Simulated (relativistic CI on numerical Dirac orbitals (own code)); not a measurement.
**Line list: Electric-dipole lines, Pa⁴⁰⁺**

Computed by Dirac-Coulomb-Breit CI, separate exchange-only KLI orbitals for each configuration, a model potential for QED, unscaled Slater integrals (own radial code, finite nucleus).

CI space (outside the closed core [Ar] 3d10 4p6 4d10): 4s²4f⁵, 4s²4f⁴5s, 4s²4f⁴5p, 4s²4f³5s², 4s²4f³5s5p, 4s4f⁶, 4s²4f³5p², 4s²4f⁴6s. Levels of other configurations are missing.

| λ vac (Å) | Lower | Upper | A (s⁻¹) | gf | Branching (%) |
| --- | --- | --- | --- | --- | --- |
| 40.035 | 4s²4f⁵ ⁴I°9/2 [14] | 4s²4f⁴5s ⁶I7/2 [199] | 3.37e+05 | 6.49e-07 | 1.4 |
| 40.534 | 4s²4f⁵ ⁴I°9/2 [25] | 4s²4f⁴5s ⁴I9/2 [200] | 1.50e+05 | 3.69e-07 | 0.2 |
| 40.774 | 4s²4f⁵ ⁴G°9/2 [28] | 4s²4f⁴5s ⁶I7/2 [199] | 9.43e+05 | 1.88e-06 | 3.8 |
| 41.696 | 4s²4f⁵ ⁴F°9/2 [47] | 4s²4f⁴5s ⁶I7/2 [199] | 3.23e+04 | 6.74e-08 | 0.1 |
| 42.198 | 4s²4f⁵ ⁴H°7/2 [59] | 4s²4f⁴5s ⁶I7/2 [199] | 5.40e+05 | 1.15e-06 | 2.2 |
| 43.206 | 4s²4f⁵ ²H°9/2 [89] | 4s²4f⁴5s ⁶I7/2 [199] | 2.76e+04 | 6.17e-08 | 0.1 |
| 43.886 | 4s²4f⁵ ²H°9/2 [107] | 4s²4f⁴5s ⁶I7/2 [199] | 1.27e+05 | 2.93e-07 | 0.5 |
| 44.394 | 4s²4f⁵ ²H°11/2 [128] | 4s²4f⁴5s ⁴I9/2 [200] | 2.66e+04 | 7.87e-08 | 0.0 |
| 44.544 | 4s²4f⁵ ²H°11/2 [132] | 4s²4f⁴5s ⁴I9/2 [200] | 3.26e+04 | 9.69e-08 | 0.1 |
| 45.052 | 4s²4f⁵ ²H°9/2 [137] | 4s²4f⁴5s ⁶I7/2 [199] | 2.06e+04 | 5.01e-08 | 0.1 |
| 45.862 | 4s²4f⁵ ²H°11/2 [160] | 4s²4f⁴5s ⁴I9/2 [200] | 1.89e+04 | 5.96e-08 | 0.0 |
| 46.347 | 4s²4f⁵ ²H°11/2 [165] | 4s²4f⁴5s ⁴I9/2 [200] | 2.55e+04 | 8.20e-08 | 0.0 |
| 48.387 | 4s²4f⁵ ²F°5/2 [186] | 4s²4f⁴5s ⁶I7/2 [199] | 5.38e+04 | 1.51e-07 | 0.2 |

Terms are leading LS components. Brackets give the number of a level in order of energy, since labels repeat. The list gives strong lines, with weight on those to low levels, without lines whose two gauges differ by over a factor of 2.5, among the lowest 200 of 2907 levels, so that lines to higher ones, which can be the strongest, are missing. Levels whose partners in the same complex of configurations lie outside the list can be far off, and so can their lines. Rates are taken at the computed energies, electric ones in the length gauge.

At this charge energies of transitions that change n are usually good to better than 1 %, and those within a shell (Δn = 0) to a few per cent. Terms inside the open d or f shell come out 10 to 20 % too wide with unscaled integrals.

LS names give the leading component of a level, which can be under half, so a name can repeat, a term be missing and a line seem to break the LS rules.

The calculation behind this needed 1 s (wall time) on one thread (processor not recorded).
